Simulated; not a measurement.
Reactions of C$_{2}$H$_{2}$N$_{2}$Sn, SMILES `N#[C][SnH2][C]#N`.

Isolated molecules relaxed with PBE0-D4/def2-TZVP; ΔE leaves out vibrations. CCSD(T)/CBS adds triple-zeta CCSD(T) − MP2 to the extrapolated MP2 energy (def2 sets, frozen cores). This one scheme is used for every species. DFT in def2-TZVPP. def2 core potentials past Kr. For Ge, Sn outer-core shells are correlated without core-valence functions, which leaves a few kJ/mol of doubt a bond. Scalar relativity is left out up to krypton. Each species was taken in one conformer, which may not be the lowest.

```csv
reaction,CCSD(T)/CBS(def2) (kcal/mol)
`N#[C][SnH2][C]#N` + `CC(C)C` → `CC(C)(C)C#N` + `N#[C][SnH3]`,3.9
`N#[C][SnH2][C]#N` + `NBO` → `N#CB(N)O` + `N#[C][SnH3]`,-8.6
`N#[C][SnH2][C]#N` + `[CH3][GeH2][CH3]` → `[CH3][GeH]([CH3])[C]#N` + `N#[C][SnH3]`,?
`N#[C][SnH2][C]#N` + `N#[C][GeH2][C]#N` → `N#[C][GeH]([C]#N)[C]#N` + `N#[C][SnH3]`,5.8
```

Task: Fill in the missing values. (Estimate.)

Result: The calculation gave: `N#[C][SnH2][C]#N` + `[CH3][GeH2][CH3]` → `[CH3][GeH]([CH3])[C]#N` + `N#[C][SnH3]`: -5.5 kcal/mol.

Largest T1 diagnostic: 0.015, for `N#[C][SnH2][C]#N`.

Wall times of runs on species here: PBE0-D4/def2-TZVP vibrational analysis (10 runs), 20 s to 5.7 min each. They ran on 2 to 4 threads of various AMD EPYC, Arm Neoverse and Intel Xeon processors (where recorded), plus one NVIDIA H100 GPU for 2 of the runs. Some shared hosts and GPUs; development build.
